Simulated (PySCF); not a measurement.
**Es⁹⁶⁺: ionisation energy**

Es⁹⁶⁺ [He] 2s1 [2s1/2^1, M_J = 1/2] → Es⁹⁷⁺ 1s2, as a difference of total energies. Computed with PySCF 2.14 in an even-tempered Gaussian basis (16 s from 110 bohr⁻², ratio 2.4; 14 p from 140 bohr⁻², ratio 2.4; 5 d from 430 bohr⁻², ratio 2.6; 4 f from 640 bohr⁻², ratio 2.6), with the two-component X2C-1e Hamiltonian. Correlated levels: nothing frozen; the 26 highest virtual spinors dropped. "Screened" scales the spin-orbit matrix elements by Boettger's factors to mimic the two-electron term; Breit and QED terms are absent.

| method | ionisation energy (eV) |
| --- | --- |
| GHF (screened spin-orbit) | 39527.9 |
| GMP2 (screened spin-orbit) | 39528.2 |

For this ion Breit and QED terms and the two-electron picture change, all absent here, outweigh the correlation shift from GHF to GMP2.

For comparison: 39451.4 ± 1 eV (theoretical estimate listed by NIST; NIST Atomic Spectra Database, ionization energies).
